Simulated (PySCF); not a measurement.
**Electric field gradients and quadrupole coupling constants**

Compound: Cu(hfac)(cod), C₁₃H₁₃CuF₆O₂ (singlet state).
Structure used (PBE0-D3(BJ)/def2-SVP), in Å, numbered top down from 1:
```
atom  x, y, z in Å
Cu1   -0.0276    0.8397    0.0453
O2    -0.1283    0.4065    1.9815
C3     0.8222   -0.1182    2.5987
C4     0.4744   -0.4781    4.0519
F5    -0.5265   -1.3578    4.0689
F6     0.0814    0.6078    4.7127
F7     1.4988   -1.0142    4.7151
C8     2.1115   -0.4216    2.1355
C9     2.5400   -0.1449    0.8298
C10    3.9558   -0.5820    0.4241
F11    3.8732   -1.5247   -0.5173
F12    4.6607   -1.0817    1.4390
F13    4.6321    0.4443   -0.0814
O14    1.9119    0.4019   -0.1019
H15    2.8094   -0.8967    2.8197
C16   -0.7803    1.7812   -1.6361
C17   -1.7051    1.8093   -0.6074
C18   -0.4164   -1.2417   -1.3556
C19   -1.5707   -1.2362   -0.6624
C20   -0.7761    0.8542   -2.8346
C21   -2.8990    0.9181   -0.3902
C22   -0.0640   -0.4889   -2.6089
C23   -2.8297   -0.4892   -1.0017
H24   -0.1137    2.6491   -1.7069
H25   -1.6935    2.7023    0.0312
H26    0.3865   -1.8796   -0.9688
H27   -1.5990   -1.8340    0.2556
H28   -1.8057    0.6945   -3.1835
H29   -0.2623    1.3679   -3.6609
H30   -3.8021    1.4325   -0.7685
H31   -3.0461    0.8293    0.6990
H32   -0.2254   -1.1384   -3.4889
H33    1.0220   -0.3067   -2.5711
H34   -2.9633   -0.4397   -2.0902
H35   -3.6903   -1.0612   -0.6223
```

Field gradients from the PBE0/pcSseg-1 (pcSseg-2 on Cu) density (PySCF, non-relativistic), principal values in atomic units, ordered |Vxx| ≤ |Vyy| ≤ |Vzz|:

| atom | Vxx | Vyy | Vzz |
| --- | --- | --- | --- |
| Cu1 | 0.1030 | 0.4221 | -0.5251 |
| O2 | 0.4028 | 1.0208 | -1.4236 |
| O14 | 0.3891 | 1.0228 | -1.4119 |

Question: Find the asymmetry η = (Vxx − Vyy)/Vzz and the couplings χ = eQV/h (234.96 MHz × Q in barn × V in au), with Q(63Cu) = −0.22 b, Q(17O) = −0.0256 b.

Answer: 
```tsv
atom	environment	nucleus	η	χzz (MHz)	χxx (MHz)	χyy (MHz)
Cu1	copper bonded to 4 C and 2 O	63Cu	0.61	27.14	-5.32	-21.82
O2	oxygen bonded to C and Cu	17O	0.43	8.56	-2.42	-6.14
O14	oxygen bonded to C and Cu	17O	0.45	8.49	-2.34	-6.15
```

The tensor is traceless: Vxx + Vyy + Vzz = 0.

Question: What is Vzz at O2 in SI units (1 au = 9.71736 × 10²¹ V/m²)?

Answer: -1.4236 au = -13.834 × 10²¹ V/m².

Were the hydrogens deuterons (Q(2H) = 0.00286 b), χzz would run from 187 kHz (H33 and H31) to 207 kHz (H15).

Geometry: PBE0-D3(BJ)/def2-SVP; no solvent, vibrations or thermal averaging. These gradients aren't converged with respect to the basis. Field gradients at transition-metal nuclei can change strongly with the functional.

The PBE0/pcSseg-1 Cu:pcSseg-2 NMR shielding run behind this (35 atoms in its input) needed 5.2 min on 2 threads of Intel Xeon 6975P-C, with a peak memory of 5.4 GiB. The host was shared with other jobs.
